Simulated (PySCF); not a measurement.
Compound: C2H6O2Si.
Structure used (PBE0-D3(BJ)/def2-SVP), in Å, numbered top down from 1:
```xyz
11
C2H6O2Si angstrom
C      1.594    0.935   -0.152
C      1.070   -0.294   -0.089
Si    -0.756   -0.550    0.105
O     -1.547    0.916    0.189
O     -1.286   -1.354   -1.242
H      0.955    1.824   -0.100
H      2.670    1.112   -0.265
H      1.744   -1.159   -0.148
H     -1.067   -1.329    1.347
H     -1.664    1.290    1.066
H     -2.230   -1.529   -1.287
```

A calculation gives these core lines: C 1s: 290.16 (area 1), 290.64 (area 1) eV; O 1s: 538.60 eV; Si 1s: 1847.66 eV; Si 2p3/2: 107.55 eV.

The calculation used delta-SCF UKS SCAN, pcX-2 on the ionised atom, pcseg-1 elsewhere, spin-free X2C in PySCF. Geometry: PBE0-D3(BJ)/def2-SVP, one conformer, isolated molecule.

Question: Which carbon gives which C 1s line?

Answer: 290.16 eV: C2 (alkene CH carbon); 290.64 eV: C1 (terminal =CH2 carbon). The listed C 1s values span 0.48 eV, from C2 (bonded to C (double bond), H and Si) to C1 (bonded to C (double bond) and 2 H).

Bonded neighbours of each site: C1: C (double bond) and 2 H; C2: C (double bond), H and Si; Si3: 2 O, C and H; O4/O5: H and Si.

Question: Which photon wavelength matches the O 1s of O4/O5 threshold?

Answer: λ = hc/E = 12398.42 eV Å / 538.60 eV = 23.020 Å.

One atom of each set of topologically equivalent atoms was ionised and stands for the set; in this conformer not all members are related by symmetry, and their own values weren't computed. For 2p shells one spin-free hole was relaxed; a mean-field spin–orbit operator and the ground-state splitting of the three 2p orbitals were then diagonalised within the shell. The shell's mean is (2 × 2p3/2 + 2p1/2)/3, and the degeneracies 2j + 1 give areas of 2:1. 2p1/2 minus 2p3/2 (ligand field included): Si 0.63 eV.

Hardware: an Arm Neoverse N1 with one thread, no GPU (shared host). Cost: 46 s wall.
